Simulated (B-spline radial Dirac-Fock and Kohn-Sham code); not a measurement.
## Form factor and incoherent scattering function of Rf³³⁺

System: rutherfordium as Rf³³⁺, [Xe] 4f14 5d3 (predicted ground configuration).

Input of the calculation (task.json; shells as n, l, electrons):

```json
{"items": [{
  "Z": 104,
  "q": 33,
  "cfg": [[1, 0, 2], [2, 0, 2], [2, 1, 6], [3, 0, 2], [3, 1, 6], [3, 2, 10], [4, 0, 2], [4, 1, 6], [4, 2, 10], [4, 3, 14], [5, 0, 2], [5, 1, 6], [5, 2, 3]],
  "A": 267,
  "rrms": 5.9532,
  "do": ["scatter"],
  "s": [0.0, 0.1, 0.11, 0.14, 0.16, 0.19, 0.23, 0.27, 0.33, 0.39, 0.46, 0.55, 0.66, 0.79, 0.94, 1.12, 1.33, 1.59, 1.9, 2.26, 2.7, 3.22, 3.83],
  "pz": [0, 0.1, 0.15, 0.22, 0.32, 0.46, 0.68, 1.0, 1.5, 2.2, 3.2, 4.6, 6.8, 10.0, 15.0, 22.0, 32.0, 47.0, 68.0, 100.0, 150.0],
  "hv_scatter": [1000, 5000, 10000, 17479.3, 30000, 50000, 200000, 500000]
}]}
```

Launch: `python xray_run.py task.json out`

These are calculated numbers from a radial atomic solver; the model is configuration-average Dirac-Fock orbitals. f₀ is the Fourier transform of the spherical electron density, S the Waller-Hartree incoherent function, and s = sin θ/λ. The electron scattering factor follows from the Mott-Bethe formula f_e = 0.023934 Å⁻¹·(Z − f₀)/s².

```
s (Å⁻¹)      f₀       S  f_e (Å)
      0  71.000   0.000        –
    0.1  70.483   0.429   80.219
   0.11  70.376   0.517   66.509
   0.14  69.994   0.829   41.525
   0.16  69.692   1.074   32.076
   0.19  69.168   1.494   23.093
   0.23  68.347   2.141   16.131
   0.27  67.394   2.876   12.018
   0.33  65.743   4.110    8.408
   0.39  63.867   5.458    6.315
   0.46  61.456   7.118    4.812
   0.55  58.119   9.307    3.630
   0.66  53.884  11.970    2.754
   0.79  48.949  15.025    2.111
   0.94  43.668  18.388    1.634
   1.12  38.156  22.128    1.256
   1.33  32.863  25.974    0.963
   1.59  27.664  29.981    0.723
    1.9  22.872  34.042    0.538
   2.26  18.799  38.238    0.399
    2.7  15.565  42.840    0.290
   3.22  13.281  47.519    0.209
   3.83  11.370  51.793    0.151
```

f₀ starts at the number of electrons, 71, and has fallen to half at s ≈ 1.23 Å⁻¹. The sum of ⟨r²⟩ over the electrons is 7.061 bohr². For an ion f_e diverges as s goes to zero, because of the net charge.
